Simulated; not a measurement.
Problem. Th I, configuration [Rn] 6d2 7s2. All-electron calculation, Dirac Kohn-Sham, Slater X-alpha with alpha = 0.724, spin-unpolarised, spherical densities, finite nucleus; open shells are shared between the two j in proportion to 2j + 1; Fermi nuclear charge, rms radius 5.7848 fm. Program: a radial shooting solver on a logarithmic mesh with Libxc functionals.

Spin-orbit splittings of the eigenvalues, e(l+1/2) - e(l-1/2), with zeta = 2 splitting/(2l+1) and mean radii in bohr:

shell  occ.  splitting (eV)  zeta (eV)  <r> j=l-1/2  <r> j=l+1/2
2p        6            3435       2290      0.04744      0.05739
3p        6           787.1      524.7       0.1430       0.1609
3d       10           161.8      64.72       0.1389       0.1442
4p        6               ?          ?       0.3300       0.3662
4d       10           37.67      15.07       0.3639       0.3748
4f       14           9.628      2.751       0.3668       0.3723
5p        6           46.95      31.30       0.7268       0.8062
5d       10           6.921      2.769       0.9110       0.9394
6p        6           8.002      5.335        1.711        1.939
6d        2          0.5281     0.2113        3.052        3.235

Estimate the 4p splitting.

Solution. 203.3 eV (zeta = 135.5 eV).

Run time: the calculation behind this took 0.19 s of wall time on one thread (processor not recorded).
